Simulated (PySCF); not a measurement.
H2AlO2, charge +1, singlet, geometry from GFN2-xTB (such geometries of metal compounds can be far from the true shape); B3LYP/def2-SVP (PySCF).

Starting point, a job that works:

Input for PySCF:
```python
from pyscf import gto, scf, dft

mol = gto.M(
    atom='''
Al    0.00132080    0.02336884    0.00560416
O     1.23746324    0.11111106   -1.01695056
H     1.88158776    0.60380242   -1.53726831
O    -1.24415863   -0.22957239    0.98854196
H    -1.84519501    0.04009327    1.69168308
''',
    basis='def2-svp',
    charge=1,
    verbose=4,
)

mf = dft.RKS(mol)
mf.xc = 'b3lyp'
mf.kernel()
```

It converges to -393.70016 Eh.

Edit:
```diff
 mf = dft.RKS(mol)
-mf.xc = 'b3lyp'
+mf.func = 'b3lyp'
 mf.kernel()
```

**Question.** What happens when this is run?

**Answer.** The functional was set on a name that is no attribute, so the default LDA ran. The run ends without an error, but with the wrong result: -391.55299 Eh against -393.70016 Eh for the correct input (2.15 Eh). Signs: functional in use LDA,VWN in place of b3lyp.

Edit:
```diff
-H    -1.84519501    0.04009327    1.69168308
+H    -1.42446954   -0.14867269    1.19948430
 ''',
```

**Question.** Predict the outcome of the edited job.

**Answer.** Atom 5 was placed far too close to atom 4. The run ends without an error, but with the wrong result: -389.58417 Eh against -393.70016 Eh for the correct input (4.12 Eh). Signs: nuclear repulsion 106.91 Eh in place of 95.52 Eh.

Edit:
```diff
     charge=1,
+    spin=1,
 )
```

**Question.** What does the program do after this edit?

**Answer.** spin was given the multiplicity 2S+1, but PySCF reads 2S. The program stops before any SCF cycle: `RuntimeError: Electron number 30 and spin 1 are not consistent`.

Edit:
```diff
 mf = dft.RKS(mol)
-mf.xc = 'b3lyp'
+mf0 = mf
+mf = mf0.density_fit(auxbasis='def2-universal-jkfit')
+mf0.xc = 'b3lyp'
 mf.kernel()
```

**Question.** What does the program do after this edit?

**Answer.** xc was set on the first object after density_fit() had made a second one. The run ends without an error, but with the wrong result: -391.55304 Eh against -393.70016 Eh for the correct input (2.15 Eh). Signs: functional in use LDA,VWN in place of b3lyp.
